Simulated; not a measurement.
A nudged elastic band was laid between two geometries of CHClFSi (5 atoms, charge -1, multiplicity 1).

These are results of RKS PBE0/def2-SVP, not measurements.

| Item | Value |
| --- | --- |
| movable images | 5 |
| climbing image | yes |
| spring | 5.0 eV/Å² |
| optimiser | quadratic models (default) |
| start path | through a guess of the saddle point |
| force threshold | 0.03 eV/Å |
| iteration limit | 60 |
| end points | relaxed |

Initial state:

```xyz
5
Properties=species:S:1:pos:R:3
C -0.595 -0.113 1.271
Si 0.073 0.032 -0.271
F 1.520 -0.051 -1.099
Cl -1.161 0.482 -1.948
H 0.164 -0.350 2.047
```

Final state:

```xyz
5
Properties=species:S:1:pos:R:3
C 0.284 -0.266 1.409
Si 0.183 0.013 -0.252
F 1.503 -0.025 -1.246
Cl -1.264 0.476 -1.818
H -0.706 -0.198 1.908
```

Problem. Which bonds break or form, and what moves?

Solution. No bond is made or broken. The dihedral H5–C1–Si2–Cl4 goes from 180 to 0°.

Problem. Give the energies along the band, and the barrier.

Solution. The run converged. The highest image is number 3 of 0 to 6, 0.258 eV above the first end and 0.324 eV above the last; the last end lies 0.065 eV below the first. A vibrational analysis at the climbing image gives one clearly imaginary mode, 435i cm⁻¹: a first-order saddle point. Limits of this set-up: an anion without diffuse functions, the dipole of an ion depends on the origin.

```json
{"image": "0", "path coordinate (Å)": "0.00", "energy (eV)": "0.000", "dihedral H5–C1–Si2–Cl4 (°)": "180"}
{"image": "1", "path coordinate (Å)": "0.26", "energy (eV)": "0.044", "dihedral H5–C1–Si2–Cl4 (°)": "-177"}
{"image": "2", "path coordinate (Å)": "0.52", "energy (eV)": "0.174", "dihedral H5–C1–Si2–Cl4 (°)": "-161"}
{"image": "3", "path coordinate (Å)": "0.79", "energy (eV)": "0.258", "dihedral H5–C1–Si2–Cl4 (°)": "-115"}
{"image": "4", "path coordinate (Å)": "1.08", "energy (eV)": "0.149", "dihedral H5–C1–Si2–Cl4 (°)": "-55"}
{"image": "5", "path coordinate (Å)": "1.37", "energy (eV)": "-0.015", "dihedral H5–C1–Si2–Cl4 (°)": "-19"}
{"image": "6", "path coordinate (Å)": "1.67", "energy (eV)": "-0.065", "dihedral H5–C1–Si2–Cl4 (°)": "0"}
```

Problem. What is the geometry of the highest image?

Solution. 
```xyz
5
Properties=species:S:1:pos:R:3
C -0.204 -0.306 1.219
Si 0.178 0.162 -0.290
F 1.447 -0.236 -1.288
Cl -1.154 0.580 -1.938
H -0.268 -0.201 2.296
```

Problem. What are the harmonic wavenumbers there?

Solution. 435i, 180, 257, 312, 439, 540, 757, 1215, 3345 cm⁻¹.

The band took 11 iterations and roughly 2.1 core-minutes.

The run took 2.1 min on 1 thread of Arm Neoverse V2, on a shared host, peak memory 0.12 GiB.
